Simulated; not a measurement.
The numbers below are computed, except where a source is named.
Species: neutral curium. Configuration: [Rn] 5f7 6d1 7s2.

Level of theory: scalar-relativistic Kohn-Sham, Slater X-alpha with alpha = 0.794, spin-polarised, spherical densities, finite nucleus; open shells are filled with parallel spins first (spin-orbit coupling, left out, can overturn this in heavy ions); Fermi nuclear charge, rms radius 5.8153 fm (a radial shooting solver on a logarithmic mesh with Libxc functionals).

Energy parts (hartree):
part                   energy
total             -31267.6168
kinetic            37410.4944
electron-nucleus  -79679.2297
Hartree            11580.1001
exchange            -578.9817

Orbitals (lengths in bohr, moments of r in powers of bohr; <r^-3> diverges for s and p1/2):
| orbital | occ. | eigenvalue (hartree) | <r^2> | <r^-3> |
|---|---|---|---|---|
| 1s up | 1 | -4734.117 | 0.0002317 | - |
| 1s down | 1 | -4734.117 | 0.0002317 | - |
| 2s up | 1 | -901.3013 | 0.003437 | - |
| 2s down | 1 | -901.2988 | 0.003437 | - |
| 2p up | 3 | -738.2162 | 0.003142 | 57200 |
| 2p down | 3 | -738.2139 | 0.003142 | 57200 |
| 3s up | 1 | -231.1502 | 0.02201 | - |
| 3s down | 1 | -231.1125 | 0.02201 | - |
| 3p up | 3 | -186.2909 | 0.02398 | 14130 |
| 3p down | 3 | -186.2517 | 0.02397 | 14130 |
| 3d up | 5 | -149.7533 | 0.02002 | 1509 |
| 3d down | 5 | -149.7214 | 0.02002 | 1510 |
| 4s up | 1 | -60.58196 | 0.1005 | - |
| 4s down | 1 | -60.55371 | 0.1005 | - |
| 4p up | 3 | -45.92259 | 0.1185 | 3810 |
| 4p down | 3 | -45.89609 | 0.1184 | 3809 |
| 4d up | 5 | -32.01496 | 0.1284 | 374.6 |
| 4d down | 5 | -31.98558 | 0.1282 | 374.6 |
| 4f up | 7 | -17.59263 | 0.1239 | 85.51 |
| 4f down | 7 | -17.55183 | 0.1236 | 85.54 |
| 5s up | 1 | -13.89888 | 0.4186 | - |
| 5s down | 1 | -13.76527 | 0.4160 | - |
| 5p up | 3 | -9.25718 | 0.5353 | 949.6 |
| 5p down | 3 | -9.08985 | 0.5312 | 961.4 |
| 5d up | 5 | -4.59841 | 0.7290 | 77.51 |
| 5d down | 5 | -4.40133 | 0.7236 | 78.69 |
| 5f up | 7 | -0.36366 | 1.721 | 8.957 |
| 5f down | 0 | -0.16239 | 1.946 | 8.648 |
| 6s up | 1 | -2.16102 | 1.980 | - |
| 6s down | 1 | -1.96402 | 2.027 | - |
| 6p up | 3 | -1.03197 | 3.083 | 155.9 |
| 6p down | 3 | -0.87512 | 3.252 | 144.8 |
| 6d up | 1 | -0.10328 | 9.998 | 4.997 |
| 6d down | 0 | -0.03357 | 17.03 | 3.104 |
| 7s up | 1 | -0.18107 | 15.04 | - |
| 7s down | 1 | -0.13602 | 18.18 | - |

The highest occupied level is 6d up at -2.810 eV. The configuration is held as typed, so some empty levels lie below it. The electron density at the nucleus is 9.629e+06 e/bohr^3 (large components only).

Run time: the run behind this took 0.37 s (wall time) on one thread (processor not recorded).
